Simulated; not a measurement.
A CCSD(T) single point on `[CH3][AlH-]([CH3])[OH2+]`.

```yaml
crystal:
  periodic: [false, false, false]
  atoms:
    - {symbol: C, position_ang: [-1.153048, 1.332657, -0.791825]}
    - {symbol: Al, position_ang: [-0.450910, -0.346814, -0.057467]}
    - {symbol: C, position_ang: [1.322756, -0.979841, -0.651969]}
    - {symbol: O, position_ang: [0.079012, 0.153951, 1.856749]}
    - {symbol: H, position_ang: [-1.520006, 1.190408, -1.814545]}
    - {symbol: H, position_ang: [-1.993216, 1.722815, -0.208619]}
    - {symbol: H, position_ang: [-0.390352, 2.117173, -0.837100]}
    - {symbol: H, position_ang: [-1.513642, -1.461263, 0.422014]}
    - {symbol: H, position_ang: [1.281227, -1.323914, -1.691485]}
    - {symbol: H, position_ang: [1.702151, -1.825749, -0.067464]}
    - {symbol: H, position_ang: [2.082766, -0.189432, -0.627782]}
    - {symbol: H, position_ang: [-0.435830, -0.386406, 2.466792]}
    - {symbol: H, position_ang: [1.009691, -0.038183, 2.017401]}
basis:
  gaussian: {orbitals: cc-pV(T+d)Z}
correlation: {method: ccsd_t}
output: {orbitals: {seedname: orbitals}}
```

```sh
$ dft run in.yaml --threads 2 --pin off --events-out ev --progress --plain --max-ram 32768MiB --backend cuda --devices 0, --max-vram 18GiB
```

The program prints (abridged):

```
Functional definition: HF
1433 factors; integrals over basis functions are off by at most 1.4e-3 eV
mean field evaluation 1: about -10821.4467 eV, gradient 4.5e1 eV
mean field evaluation 2: about -10821.5460 eV, gradient 4.5e1 eV
mean field evaluation 4: about -10826.0762 eV, gradient 3.6e0 eV
mean field evaluation 8: about -10826.1275 eV, gradient 2.2e-1 eV
mean field -10826.12774291 eV, -397.8528563390 hartree, gradient 4.1e-6 eV, S^2 0.000000; 0 other end points of the search recorded, 0 dependent functions left out
8 core orbitals not correlated: weight in the atoms' cores, before any rotation towards them, 1.000 or more for the frozen orbitals, at most 0.000 for the correlated occupied ones
reference -10826.12774291 eV, -397.8528563390 hartree; 13, 13 occupied and 234, 234 virtual orbitals, 1433 factors
second order -19.48218660 eV of doubles, -0.00000000 eV of singles
cycle   1  -20.22317026 eV  change   -7.4e-1 eV  update   8.1e-2
cycle   2  -20.68891139 eV  change   -4.7e-1 eV  update   2.3e-2
cycle   3  -20.74898452 eV  change   -6.0e-2 eV  update   8.7e-3
cycle   4  -20.74515010 eV  change    3.8e-3 eV  update   2.0e-3
cycle   5  -20.74561514 eV  change   -4.7e-4 eV  update   7.2e-4
cycle   6  -20.74554957 eV  change    6.6e-5 eV  update   2.0e-4
cycle   7  -20.74546593 eV  change    8.4e-5 eV  update   6.5e-5
cycle   8  -20.74546893 eV  change   -3.0e-6 eV  update   2.4e-5
perturbative correction -0.70286024 eV, -0.0258296372 hartree
Total energy: -10847.57607208 eV, -398.6410678978 hartree
```

Run time 14 s (2 threads of an AMD EPYC 7R13 on a shared host and a share of an NVIDIA H100 80 GB); peak host memory 0.79 GiB.

The correlation energy is -21.448 eV, 3.3 % of it from (T); the T1 diagnostic reads 0.0088.
